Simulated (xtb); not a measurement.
C4H12N2Sb, charge +1, singlet, from a rough starting geometry; GFN2-xTB run with xtb.

Here is a job for xtb.
```
$ xtb mol.xyz --gfn 2 --chrg 1 --opt vtight --json

# file mol.xyz
19

Sb    -0.47194765    -0.22721063     1.47713433
N     -0.10259611     1.45360397     0.49992121
C     -0.44209467     1.59741897    -0.87286354
C      0.04932049     2.66240386     1.21019010
H     -1.31162737     2.37365159    -1.02593647
H      0.42721955     2.03117390    -1.42222557
H     -0.85538051     0.66514884    -1.36502288
H      0.96705773     3.21869222     0.73412985
H     -0.79581698     3.33607037     1.13820809
H      0.33749355     2.51556932     2.24497547
N      0.07018942    -1.63162823     0.20475965
C     -0.33565423    -2.93477980     0.43136167
C      0.87835218    -1.37475154    -0.87103174
H     -1.02508127    -3.22993351    -0.37086651
H      0.48932418    -3.60826702     0.37458602
H     -0.85013582    -3.07008308     1.39429937
H      1.61518878    -2.14275202    -1.00653538
H      0.25908777    -1.41463835    -1.84548240
H      1.28418074    -0.39762562    -0.88607431
```

### Question
Write the output that xtb gives for this input, abridged.

### Answer

```
   ID    Z sym.   atoms
    1   51 Sb     1
    2    7 N      2, 11
    3    6 C      3, 4, 12, 13
    4    1 H      5-10, 14-19

           -------------------------------------------------
          |                Calculation Setup                |
           -------------------------------------------------

           -------------------------------------------------
          |                 G F N 2 - x T B                 |
           -------------------------------------------------

          ...................................................
          :                      SETUP                      :
          :.................................................:
          :  # basis functions                  46          :
          :  # atomic orbitals                  45          :
          :  # shells                           27          :
          :  # electrons                        42          :
          :  max. iterations                   250          :
          :  Hamiltonian                  GFN2-xTB          :
          :  restarted?                      false          :
          :  GBSA solvation                  false          :
          :  PC potential                    false          :
          :  electronic temp.          300.0000000     K    :
          :  accuracy                    1.0000000          :
          :  -> integral cutoff          0.2500000E+02      :
          :  -> integral neglect         0.1000000E-07      :
          :  -> SCF convergence          0.1000000E-05 Eh   :
          :  -> wf. convergence          0.1000000E-03 e    :
          :  Broyden damping             0.4000000          :
          :  net charge                          1          :
          :  unpaired electrons                  0          :
          ...................................................

 iter      E             dE          RMSdq      gap      omega  full diag
   1    -22.3300792 -0.223301E+02  0.385E+00    0.99       0.0  T
   2    -22.3049709  0.251083E-01  0.541E+00    2.73       1.0  T
   3    -22.5168324 -0.211862E+00  0.380E+00    1.89       1.0  T
   4    -22.5407900 -0.239576E-01  0.326E+00    1.83       1.0  T
   5    -22.5746931 -0.339031E-01  0.124E+00    1.34       1.0  T
   6    -22.5749991 -0.306040E-03  0.112E+00    1.37       1.0  T
   7    -22.5831501 -0.815095E-02  0.436E-01    1.35       1.0  T
   8    -22.5837760 -0.625941E-03  0.156E-01    1.39       1.0  T
   9    -22.5838483 -0.722460E-04  0.433E-02    1.41       1.0  T
  10    -22.5838502 -0.195039E-05  0.247E-02    1.41       1.0  T
  11    -22.5838508 -0.632185E-06  0.106E-02    1.41       2.2  T
  12    -22.5838513 -0.465005E-06  0.101E-02    1.41       2.3  T
  13    -22.5838520 -0.670477E-06  0.769E-04    1.41      29.8  T
  14    -22.5838520 -0.611210E-08  0.753E-04    1.41      30.5  T

   *** convergence criteria satisfied after 14 iterations ***

         :::::::::::::::::::::::::::::::::::::::::::::::::::::
         ::                     SUMMARY                     ::
         :::::::::::::::::::::::::::::::::::::::::::::::::::::
         :: total energy             -22.322602528483 Eh    ::
         :: gradient norm              0.146267468540 Eh/a0 ::
         :: HOMO-LUMO gap              1.410926735141 eV    ::
         ::.................................................::
         :: SCC energy               -22.583816375567 Eh    ::
         :: -> isotropic ES            0.102792519441 Eh    ::
         :: -> anisotropic ES         -0.003215749780 Eh    ::
         :: -> anisotropic XC          0.012869768186 Eh    ::
         :: -> dispersion             -0.013069593233 Eh    ::
         :: repulsion energy           0.261213847083 Eh    ::
         :: add. restraining           0.000000000000 Eh    ::
         :: total charge               1.000000000000 e     ::
         :::::::::::::::::::::::::::::::::::::::::::::::::::::

[...]
 * total energy  :   -22.3455294 Eh     change       -0.1958802E-05 Eh
 * total energy  :   -22.3455299 Eh     change       -0.5296569E-06 Eh
 * total energy  :   -22.3455299 Eh     change        0.7894002E-07 Eh
 * total energy  :   -22.3455302 Eh     change       -0.3474917E-06 Eh
 * total energy  :   -22.3455302 Eh     change        0.4184589E-07 Eh
 * total energy  :   -22.3455304 Eh     change       -0.2343092E-06 Eh
 * total energy  :   -22.3455305 Eh     change       -0.1129577E-06 Eh
 * total energy  :   -22.3455305 Eh     change        0.1160519E-08 Eh
 * total energy  :   -22.3455306 Eh     change       -0.1255086E-06 Eh
 * total energy  :   -22.3455308 Eh     change       -0.1290110E-06 Eh
 * total energy  :   -22.3455308 Eh     change        0.5512852E-08 Eh
 * total energy  :   -22.3455309 Eh     change       -0.8291167E-07 Eh
   *** GEOMETRY OPTIMIZATION CONVERGED AFTER 27 ITERATIONS ***
         :: total energy             -22.345530857435 Eh    ::
[...]
             Fermi-level           -0.5007231 Eh          -13.6254 eV

     #   Z          covCN         q      C6AA      α(0)
     1  51 Sb       2.034     0.533   380.978    38.193
     2   7 N        2.654    -0.142    24.080     7.288
     3   6 C        3.748    -0.067    21.854     6.668
     4   6 C        3.818    -0.063    21.694     6.629
     5   1 H        0.924     0.093     1.851     2.128
     6   1 H        0.924     0.084     1.937     2.176
     7   1 H        0.925     0.081     1.964     2.192
     8   1 H        0.924     0.089     1.888     2.149
     9   1 H        0.924     0.088     1.902     2.157
    10   1 H        0.925     0.070     2.084     2.258
    11   7 N        2.654    -0.142    24.081     7.288
    12   6 C        3.818    -0.063    21.694     6.629
    13   6 C        3.748    -0.067    21.853     6.668
    14   1 H        0.924     0.089     1.888     2.149
    15   1 H        0.924     0.088     1.902     2.157
    16   1 H        0.925     0.070     2.084     2.258
    17   1 H        0.924     0.093     1.851     2.128
    18   1 H        0.924     0.084     1.937     2.176
    19   1 H        0.925     0.081     1.965     2.192

 Mol. C6AA /au·bohr⁶  :       4125.699888
 Mol. C8AA /au·bohr⁸  :     162648.255395
 Mol. α(0) /au        :        105.478751

Wiberg/Mayer (AO) data.
largest (>0.10) Wiberg bond orders for each atom

 ---------------------------------------------------------------------------
     #   Z sym  total        # sym  WBO       # sym  WBO       # sym  WBO
 ---------------------------------------------------------------------------
     1  51 Sb   3.091 --     2 N    1.360    11 N    1.360
     2   7 N    3.524 --     1 Sb   1.360     4 C    1.012     3 C    1.011
                            11 N    0.106
     3   6 C    3.957 --     2 N    1.011     7 H    0.968     6 H    0.960
                             5 H    0.957
     4   6 C    3.959 --     2 N    1.012    10 H    0.969     9 H    0.964
                             8 H    0.958
     5   1 H    0.990 --     3 C    0.957
     6   1 H    0.992 --     3 C    0.960
     7   1 H    0.993 --     3 C    0.968
     8   1 H    0.991 --     4 C    0.958
     9   1 H    0.991 --     4 C    0.964
    10   1 H    0.995 --     4 C    0.969
    11   7 N    3.524 --     1 Sb   1.360    12 C    1.012    13 C    1.011
                             2 N    0.106
    12   6 C    3.959 --    11 N    1.012    16 H    0.969    15 H    0.964
                            14 H    0.958
    13   6 C    3.957 --    11 N    1.011    19 H    0.968    18 H    0.960
                            17 H    0.957
    14   1 H    0.991 --    12 C    0.958
    15   1 H    0.991 --    12 C    0.964
    16   1 H    0.995 --    12 C    0.969
    17   1 H    0.990 --    13 C    0.957
    18   1 H    0.992 --    13 C    0.960
    19   1 H    0.993 --    13 C    0.968
 ---------------------------------------------------------------------------

Topologies differ in total number of bonds
Writing topology from bond orders to xtbtopo.mol

molecular dipole:
                 x           y           z       tot (Debye)
 q only:       -0.173      -0.143       1.014
   full:       -0.220      -0.175       1.266       3.297
molecular quadrupole (traceless):
                xx          xy          yy          xz          yz          zz
 q only:      -10.025      -0.687      10.339      -1.938       1.145      -0.314
  q+dip:       -9.394      -1.048       9.127      -1.973       0.839       0.267
   full:       -9.095      -0.495       9.309      -1.744       1.035      -0.214

optimized geometry written to: xtbopt.xyz

           -------------------------------------------------
          | TOTAL ENERGY              -22.345530857435 Eh   |
          | GRADIENT NORM               0.000081358198 Eh/α |
          | HOMO-LUMO GAP               1.581477103057 eV   |
           -------------------------------------------------

normal termination of xtb
```
